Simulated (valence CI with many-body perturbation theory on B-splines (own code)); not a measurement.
# E1 line list for Fm93+

Calculated by configuration interaction combined with many-body perturbation theory (CI+MBPT): five valence electrons over a frozen Dirac-Fock core [He], a basis of 9 s, 9 p, 8 d, 6 f, 3 g, 1 h functions for each j, with the one-electron correlation potential Σ1 (screened to all orders), the two-electron term Σ2, the three-electron term Σ3, Breit, model QED; selected single and double excitations, second order for the rest (own B-spline code, finite nucleus).

No measured spectrum was set against this ion. As an estimate, large intervals hold to a few tenths of a per cent, small ones and those within an open d or f shell to about a per cent. Among the levels kept, up to 1500 cm⁻¹ of a level comes from second order outside the variational space, and about a tenth of that is noise between levels of different J, which matters for small intervals.

Lines 101 to 150 of 277 in falling wavelength, among levels below 24836 eV, chosen from the strongest by gf and those to the six lowest levels. Wavelengths and rates use the calculated energies. Electric multipoles are in the length gauge, E1 and E2 with the static RPA response of the core. Weak lines are less certain than strong ones. Lines between different terms over intervals too small for the method are left out, as are lines whose strength nearly cancels. The highest levels of a list are the least certain.

Levels are named by their leading jj configuration (3d3/2^4 stands for four electrons in 3d with j = 3/2), which in mixed levels can hold well under half, so a name can repeat and another be missing. Letters in brackets count levels of one name in rising energy.

```csv
λ vac (Å),Upper,Lower,A (s⁻¹),log gf,Branch %
1.865,(2s 2p1/2 2p3/2^3) J=3/2 [a],(2s^2 2p1/2 2p3/2^2) J=3/2,2.26e+14,-0.33,95.0
1.859,(2s 2p1/2 2p3/2^3) J=5/2,(2s^2 2p1/2 2p3/2^2) J=5/2,2.19e+14,-0.17,93.2
1.854,(2s 2p1/2 2p3/2^3) J=5/2,(2s^2 2p1/2 2p3/2^2) J=3/2,1.49e+13,-1.34,6.4
1.851,(2s 2p1/2 2p3/2^3) J=1/2,(2s^2 2p1/2 2p3/2^2) J=1/2,1.56e+14,-0.79,27.5
1.851,(2s 2p1/2 2p3/2^3) J=3/2 [b],(2s^2 2p1/2 2p3/2^2) J=1/2,1.50e+14,-0.51,26.6
1.850,(2p1/2^2 2p3/2^3) J=3/2,(2s 2p1/2^2 2p3/2^2) J=3/2,4.65e+14,-0.02,66.1
1.850,(2p1/2^2 2p3/2^3) J=3/2,(2s 2p1/2^2 2p3/2^2) J=1/2,1.13e+14,-0.64,16.0
1.848,(2s 2p1/2^2 2p3/2 3p3/2) J=5/2 [b],(2s^2 2p1/2^2 3p3/2) J=3/2,3.06e+14,-0.03,28.4
1.848,(2p1/2 2p3/2^4) J=1/2,(2s 2p1/2 2p3/2^3) J=3/2 [b],6.26e+14,-0.19,66.3
1.847,(2p1/2 2p3/2^4) J=1/2,(2s 2p1/2 2p3/2^3) J=1/2,3.08e+14,-0.50,32.6
1.845,(2s 2p1/2^2 2p3/2 3d3/2) J=3/2 [b],(2s^2 2p1/2^2 3d3/2) J=3/2,3.13e+14,-0.19,26.7
1.845,(2s 2p1/2^2 2p3/2 3p1/2) J=1/2,(2s^2 2p1/2^2 3p1/2) J=1/2,3.24e+14,-0.48,13.4
1.844,(2s 2p1/2^2 2p3/2 3p1/2) J=3/2 [b],(2s^2 2p1/2^2 3p1/2) J=1/2,3.16e+14,-0.19,19.8
1.844,(2s 2p3/2^4) J=1/2,(2s^2 2p3/2^3) J=3/2,4.77e+14,-0.31,98.8
1.844,(2s 2p1/2^2 2p3/2 3s) J=1/2,(2s^2 2p1/2^2 3s) J=1/2,3.24e+14,-0.48,19.3
1.843,(2s 2p1/2^2 2p3/2 3d3/2) J=5/2 [b],(2s^2 2p1/2^2 3d3/2) J=3/2,3.92e+14,0.08,51.3
1.840,(2s 2p1/2^2 2p3/2 3p3/2) J=3/2 [b],(2s^2 2p1/2^2 3p3/2) J=3/2,3.08e+14,-0.20,34.7
1.840,(2s 2p1/2^2 2p3/2 3d3/2) J=1/2 [b],(2s^2 2p1/2^2 3d3/2) J=3/2,3.13e+14,-0.50,23.8
1.839,(2s 2p1/2^2 2p3/2 3s) J=3/2 [b],(2s^2 2p1/2^2 3s) J=1/2,2.94e+14,-0.22,33.7
1.838,(2s 2p1/2^2 2p3/2 3p3/2) J=1/2 [b],(2s^2 2p1/2^2 3p3/2) J=3/2,2.71e+14,-0.56,55.9
1.834,(2s 2p1/2^2 2p3/2^2) J=1/2,(2s^2 2p1/2^2 2p3/2) J=3/2,2.46e+14,-0.61,99.9
1.834,(2s 2p1/2^2 2p3/2^2) J=3/2,(2s^2 2p1/2^2 2p3/2) J=3/2,4.77e+14,-0.02,100.0
1.826,(2s 2p1/2 2p3/2^3) J=3/2 [b],(2s^2 2p1/2 2p3/2^2) J=5/2,3.90e+14,-0.11,69.4
1.821,(2s 2p1/2 2p3/2^3) J=1/2,(2s^2 2p1/2 2p3/2^2) J=3/2,4.09e+14,-0.39,72.0
1.821,(2s 2p1/2 2p3/2^3) J=3/2 [b],(2s^2 2p1/2 2p3/2^2) J=3/2,2.12e+13,-1.37,3.8
1.805,(2p1/2^2 2p3/2^3) J=3/2,(2s 2p1/2^2 2p3/2^2) J=5/2,1.25e+14,-0.61,17.7
1.663,(2s^2 2p1/2^2 4p1/2) J=1/2,(2s^2 2p1/2^2 3s) J=1/2,3.38e+14,-0.55,74.2
1.536,(2s^2 2p1/2^2 4d3/2) J=3/2,(2s^2 2p1/2^2 3p1/2) J=1/2,3.62e+14,-0.29,54.6
1.513,(2s^2 2p1/2^2 4p3/2) J=3/2,(2s^2 2p1/2^2 3s) J=1/2,1.04e+14,-0.85,61.4
1.357,(2s^2 2p1/2^2 3p1/2) J=1/2,(2s 2p1/2^2 2p3/2^2) J=1/2,3.41e+10,-4.73,0.2
1.135,(2s^2 2p1/2^2 3p3/2) J=3/2,(2s 2p1/2^2 2p3/2^2) J=1/2,2.02e+10,-4.81,0.0
1.117,(2s^2 2p1/2^2 3p3/2) J=3/2,(2s 2p1/2^2 2p3/2^2) J=5/2,1.08e+11,-4.09,0.2
1.051,(2s^2 2p1/2^2 3d3/2) J=3/2,(2s^2 2p1/2 2p3/2^2) J=3/2,2.88e+10,-4.72,0.0
0.9788,(2s 2p1/2 2p3/2^3) J=3/2 [a],(2s^2 2p1/2^2 2p3/2) J=3/2,8.93e+10,-4.29,0.0
0.9665,(2s 2p1/2 2p3/2^3) J=1/2,(2s^2 2p1/2^2 2p3/2) J=3/2,4.04e+11,-3.95,0.1
0.9664,(2s 2p1/2 2p3/2^3) J=3/2 [b],(2s^2 2p1/2^2 2p3/2) J=3/2,2.33e+11,-3.88,0.0
0.9624,(2s 2p3/2^4) J=1/2,(2s^2 2p1/2 2p3/2^2) J=3/2,5.37e+11,-3.83,0.1
0.8162,(2s^2 2p1/2 2p3/2 3p1/2) J=1/2,(2s 2p1/2^2 2p3/2^2) J=1/2,5.54e+10,-4.96,0.5
0.8159,(2s^2 2p1/2 2p3/2 3p1/2) J=3/2 [a],(2s 2p1/2^2 2p3/2^2) J=1/2,1.74e+11,-4.16,1.3
0.8109,(2s^2 2p1/2 2p3/2 3p1/2) J=3/2 [b],(2s 2p1/2^2 2p3/2^2) J=1/2,2.27e+12,-3.05,9.1
0.8070,(2s^2 2p1/2 2p3/2 3p1/2) J=3/2 [a],(2s 2p1/2^2 2p3/2^2) J=5/2,1.58e+11,-4.21,1.2
0.8066,(2s^2 2p1/2 2p3/2 3p1/2) J=5/2,(2s 2p1/2^2 2p3/2^2) J=5/2,5.45e+11,-3.50,3.4
0.8022,(2s^2 2p1/2 2p3/2 3p1/2) J=3/2 [b],(2s 2p1/2^2 2p3/2^2) J=5/2,2.94e+12,-2.95,11.7
0.7956,(2s 2p1/2^2 2p3/2 3s) J=3/2 [a],(2s 2p1/2^2 2p3/2^2) J=1/2,3.79e+14,-0.84,27.9
0.7921,(2s^2 2p1/2 2p3/2 3s) J=3/2 [a],(2s^2 2p1/2 2p3/2^2) J=1/2,2.10e+12,-3.10,0.3
0.7913,(2s^2 2p1/2 2p3/2 3s) J=1/2,(2s^2 2p1/2 2p3/2^2) J=1/2,3.89e+14,-1.14,25.4
0.7907,(2s^2 2p1/2 2p3/2 3s) J=3/2 [b],(2s^2 2p1/2 2p3/2^2) J=1/2,3.86e+14,-0.84,26.4
0.7905,(2s 2p1/2^2 2p3/2 3s) J=1/2,(2s 2p1/2^2 2p3/2^2) J=3/2,9.58e+14,-0.75,57.1
0.7904,(2s 2p1/2^2 2p3/2 3s) J=1/2,(2s 2p1/2^2 2p3/2^2) J=1/2,3.97e+14,-1.13,23.6
0.7895,(2s 2p1/2^2 2p3/2 3s) J=3/2 [b],(2s 2p1/2^2 2p3/2^2) J=3/2,5.08e+14,-0.72,58.3
```

Timing: the run behind this took 2.7 min of wall time on one thread of Arm Neoverse V1. The host was shared with other jobs, which can slow a run.
